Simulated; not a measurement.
The zinc ion Zn10+, configuration [He] 2s2 2p5 3s2 3p6 3d3 (not the ground configuration). Method: scalar-relativistic Kohn-Sham, PBEsol, spin-polarised, spherical densities, finite nucleus; open shells are filled with parallel spins first; Fermi nuclear charge, rms radius 3.9283 fm; computed with a radial shooting solver on a logarithmic mesh with Libxc functionals.

Radial electron density D(r) = 4 pi r^2 rho(r):

| r (bohr) | D(r) (e/bohr) | spin D(r) |
|---|---|---|
| 0.00463 | 4.215 | -0.000180 |
| 0.005793 | 6.086 | 0.0000193 |
| 0.007247 | 8.635 | 0.000678 |
| 0.00914 | 12.12 | 0.00255 |
| 0.01143 | 16.36 | 0.00701 |
| 0.01431 | 21.34 | 0.0172 |
| 0.0179 | 26.68 | 0.0397 |
| 0.02257 | 31.83 | 0.0894 |
| 0.02824 | 35.40 | 0.187 |
| 0.03533 | 36.58 | 0.372 |
| 0.0442 | 34.98 | 0.703 |
| 0.05529 | 31.49 | 1.25 |
| 0.06973 | 28.35 | 2.10 |
| 0.08724 | 28.50 | 3.17 |
| 0.1091 | 32.48 | 4.32 |
| 0.1365 | 37.31 | 5.23 |
| 0.1722 | 37.60 | 5.60 |
| 0.2154 | 30.82 | 5.45 |
| 0.2695 | 21.43 | 5.24 |
| 0.3372 | 16.96 | 5.38 |
| 0.4218 | 19.20 | 5.65 |
| 0.532 | 21.50 | 5.24 |
| 0.6656 | 17.46 | 3.87 |
| 0.8327 | 9.468 | 2.11 |
| 1.042 | 3.243 | 0.798 |
| 1.314 | 0.6149 | 0.182 |
| 1.644 | 0.06592 | 0.0252 |
| 2.056 | 0.003367 | 0.00172 |

D(r) has 3 maxima, at r = 0.0348, 0.155, 0.524 bohr, and minima at 0.0774, 0.343 bohr, inside which lie 2.13, 9.63 electrons.

Run time: the run behind this took 0.18 s (wall time) on one thread (processor not recorded).
